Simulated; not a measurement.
Harmonic frequencies (cm⁻¹) at PBE0-D4/def2-TZVP from the program: 20, 64, 140, 234, 283, 285, 376, 441, 481, 510, 569, 604, 690, 839, 881, 923, 939, 953, 1000, 1467, 1592, 1920, 2188, 2188, 2231, 3511, 3583.

Each molecule was computed in one conformer, which needn't be the lowest.

(1) Which molecule is it?
A. `[AlH2][CH]1[SiH2]B1[SiH3]`
B. `NB([SiH3])[O][ZnH]`
C. `[InH2][C]1=NC1`
D. `C=NC(C)=S`

Results:

(1) B.

Wall times of runs on species here: PBE0-D4/def2-TZVP vibrational analysis (4 runs), 2.3 to 3.9 min each. They ran on 2 to 4 threads of Arm Neoverse V1 (where recorded). Some shared hosts; development build.
